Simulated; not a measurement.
All-electron atom: Bh2+ in [Rn] 5f14 6d4 7s1. All-electron calculation, Dirac Kohn-Sham, exchange-only PBE, spin-unpolarised, spherical densities, point nucleus; open shells fill j = l - 1/2 first. Program: a radial shooting solver on a logarithmic mesh with Libxc functionals.

X-ray form factor f0, the Fourier transform of the density (f0(0) = 105):

sin(theta)/lambda (1/angstrom)  f0 (electrons)
0.05                                   103.895
0.1                                    100.873
0.15                                    96.611
0.2                                     91.782
0.25                                    86.840
0.3                                     82.027
0.4                                     73.181
0.5                                     65.575
0.6                                     59.184
0.8                                     49.374
1                                       42.350
1.25                                    35.922
1.5                                     30.926
2                                       23.092

Time and hardware: the calculation behind this took 0.31 s of wall time on one thread of Arm Neoverse N1. The host was shared with other jobs, which can slow a run.
